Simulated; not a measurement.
Consider the ligand exchange at a Ga–C bond: `[SiH3][CH2][GaH][Cl]` + HCl → `[Cl][GaH][Cl]` + `C[SiH3]`.

Computed with an electronic-structure code on PBE0-D4/def2-TZVP structures; ΔE is electronic, products minus reactants. CBS: MP2 limit from def2 TZ/QZ plus the TZ coupled-cluster correction, frozen cores. This one scheme is used for every species. DFT in def2-TZVPP. For Ga outer-core shells are correlated without core-valence functions, which leaves a few kJ/mol of doubt a bond. Scalar relativity is left out up to krypton. Each species was taken in one conformer, which may not be the lowest.

| level | ΔE (eV) |
| --- | --- |
| LDA (SPW92) | -1.12 |
| CAM-B3LYP | -1.27 |

**Question.** What does CCSD(T)/CBS give? (Estimate.)

**Answer.** The calculation gave: -1.13 eV. The listed levels differ from it by 0.01, -0.14 eV.

Largest T1 diagnostic among the species: 0.012.

In def2-TZVPP, CCSD(T) changes the Hartree–Fock value by +0.30 eV (the triples alone add +0.03 eV) and MP2 changes it by +0.30 eV. At CCSD(T), def2-SVP lies −0.15 eV from the extrapolated value and def2-TZVPP −0.02 eV. Leaving LDA and LC-ωPBE aside and taking each functional with its dispersion term where it has one, the values, not all of them listed here, spread over 0.14 eV, from B97M-V to revPBE-D4. LDA lies +0.09 eV from PBE without D4.

CCSD(T)/CBS has its own doubt, a few kJ/mol and more with outer-core shells, so smaller differences from it don't rank the levels.

Wall times of runs on species here (2 to 10 atoms): CCSD(T)/def2-SVP single point (4 runs), 0.1 to 6 s each; LC-wPBE/def2-TZVPP single point (2 runs), 0.75 to 3.4 s each; B97M-V/def2-TZVPP single point (4 runs), 0.7 to 9.5 s each; PBE0-D4/def2-TZVP vibrational analysis (4 runs), 1.5 s to 2.8 min each. They ran on 2 to 4 threads of Arm Neoverse V2 or Intel Xeon Platinum 8581C (where recorded). Some hosts were shared with other jobs. The program was a development build.
